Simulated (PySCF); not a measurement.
A species of formula C7H12 has this rotational fingerprint, computed with PBE0/def2-SVPD in PySCF (dipole) on a GFN2-xTB geometry, gas phase:

```
Rotational constants : A = 4865, B = 1196, C = 1013 MHz
Dipole components    : |μa| = 0.02 D, |μb| = 0.14 D, |μc| = 0.09 D
Inertial defect      : -27.47 u·Å²
κ                    : -0.90
```

Question: Which candidate fits, each taken in the one conformer that was computed?
A. `[CH2:1]=[C:2]1[CH2:3][C@@:4]1([CH3:5])[CH2:6][CH3:7]` with C3–C4–C6–C7 -76°
B. `[CH2:1]=[C:2]([CH3:3])[C:4](=[CH2:5])[CH2:6][CH3:7]` with C1–C2–C4–C5 175°, C2–C4–C6–C7 -76°
C. `[CH3:1][C:2]1=[CH:3][CH2:4][CH2:5][CH2:6][CH2:7]1` with C2–C3–C4–C5 15°, C3–C4–C5–C6 -46°, C4–C5–C6–C7 64°, C5–C6–C7–C2 -48°
D. `[CH:1]#[C:2][CH2:3][C@@H:4]([CH3:5])[CH2:6][CH3:7]` with C2–C3–C4–C5 -66°, C3–C4–C6–C7 62°
E. `[CH2:1]=[C:2]([CH3:3])[CH:4]1[CH2:5][CH2:6][CH2:7]1` with C1–C2–C4–C5 -124°, C2–C4–C5–C6 139°, C4–C5–C6–C7 -15°, C5–C6–C7–C4 15°, C2–C4–C7–C6 -137°
F. `[CH3:1][CH2:2][C:3]#[C:4][CH2:5][CH2:6][CH3:7]` with C4–C5–C6–C7 65° (3-heptyne)

Answer: F. It is CCC#CCCC, a near-prolate asymmetric top, point group C1. The candidates at the same level (rigid rotor, commonest isotopes):

```tsv
SMILES	A (MHz)	B (MHz)	C (MHz)	μa (D)	μb (D)	μc (D)	Δ (u·Å²)	point group	rotor
C=C(C)C1CCC1	4923	1950	1525	0.28	0.48	0.19	-30.44	C1	asymmetric top
C=C1C[C@@]1(C)CC	4286	1824	1669	0.51	0.12	0.06	-92.24	C1	asymmetric top
CCC#CCCC	4865	1196	1013	0.02	0.14	0.09	-27.47	C1	near-prolate asymmetric top
CC1=CCCCC1	4548	2293	1644	0.09	0.24	0.02	-24.13	C1	asymmetric top
C#CC[C@@H](C)CC	3087	2059	1558	0.60	0.29	0.27	-84.80	C1	asymmetric top
C=C(C)C(=C)CC	3692	2110	1524	0.01	0.01	0.06	-44.74	C1	asymmetric top
```

`C=C1C[C@@]1(C)CC` has C 65 % too high; `C=C(C)C1CCC1` has B 63 % too high; `CC1=CCCCC1` has B 92 % too high; `C=C(C)C(=C)CC` has B 76 % too high; `C#CC[C@@H](C)CC` has B 72 % too high. No structure here is proved a minimum.

Timing: 6 timed runs behind this (TDDFT PBE0/def2-SVPD; inputs of 19 atoms) needed 32 to 62 s of wall time each (median 46 s), on one thread of various Arm Neoverse and Intel Xeon processors (where recorded). Some hosts were shared, so the times are rough.
